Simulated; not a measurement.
`C=C[SiH](F)F` + H₂ → `F[SiH2]F` + ethylene at 298.15 K and 1 bar (hydrogenolysis of the Si–C bond).

Calculated with an electronic-structure code (gas phase, PBE0-D4/def2-TZVP geometries, no zero-point term in ΔE). CCSD(T)/CBS is the MP2 limit (def2-TZVPP, def2-QZVPP) plus CCSD(T) − MP2 in def2-TZVPP, frozen cores. This one scheme is used for every species. Each species was taken in one conformer, which may not be the lowest.

```
       species  CCSD(T)/CBS energy (Eh)  H − E (kJ/mol)  S (J/(mol·K))
`C=C[SiH](F)F`               -567.29655           169.7          326.5
            H₂                 -1.17544            35.1          130.4
    `F[SiH2]F`               -489.99391            72.3          262.5
         `C=C`                -78.48111           144.6          218.9
```

H − E and S are ideal-gas, rigid-rotor, harmonic terms from PBE0-D4/def2-TZVP, for one conformer and one mirror image of each species. For small species the MP2-based limit differs from directly extrapolated CCSD(T) by up to some mEh (0.8 for H₂); such offsets cancel only in part. 1 Eh = 2625.50 kJ/mol, R = 8.31446 J/(mol·K).

Problem. By hand: ΔE, ΔH, ΔS and ΔG.

Solution. ΔE = (-489.99391) + (-78.48111) − (-567.29655) − (-1.17544) = -0.00303 Eh = -8.0 kJ/mol. Δ(H − E) = 72.3 + 144.6 − 169.7 − 35.1 = 12.1, so ΔH = 4.1 kJ/mol. ΔS = 262.5 + 218.9 − 326.5 − 130.4 = 24.5 J/(mol·K). ΔG = 4.1 − 298.15 × (24.5)/1000 = -3.2 kJ/mol.

Problem. By hand: the equilibrium constant, and the temperature at which ΔG would vanish if ΔH and ΔS stayed fixed.

Solution. log₁₀ K = −ΔG/(RT ln 10) = 0.6. ΔG = 0 at ΔH/ΔS = 167 K, though so small a ΔH makes that figure unsure.

TΔS isn't small against ΔH here. The sign of ΔG lies within the doubt. A doubt of 5 kJ/mol in ΔE shifts log₁₀ K by 0.9 here. Other conformers and mirror images would add mixing entropy, several J/(mol·K) or more a flexible species. These are equilibria of isolated gas molecules and say nothing of rates. Largest T1 diagnostic: 0.012 (customary marks: 0.02 for closed shells, 0.045 for open ones).

Wall times of runs on species here (2 to 9 atoms): PBE0-D4/def2-TZVPP single point (4 runs), 0.05 to 4.4 s each on 2 to 4 threads; PBE0-D4/def2-TZVP relaxation (4 runs), 0.15 to 66 s each on 2 to 4 threads; CCSD(T)/def2-QZVPP single point (3 runs), 0.15 to 11 s each on 2 to 4 threads, plus one NVIDIA H100 GPU for one of the runs; MP2/def2-QZVPP single point, 32 s on 2 threads. They ran on AMD EPYC 7R13 or Arm Neoverse V2 (where recorded). Some hosts and some GPUs were shared, and the program was a development build.
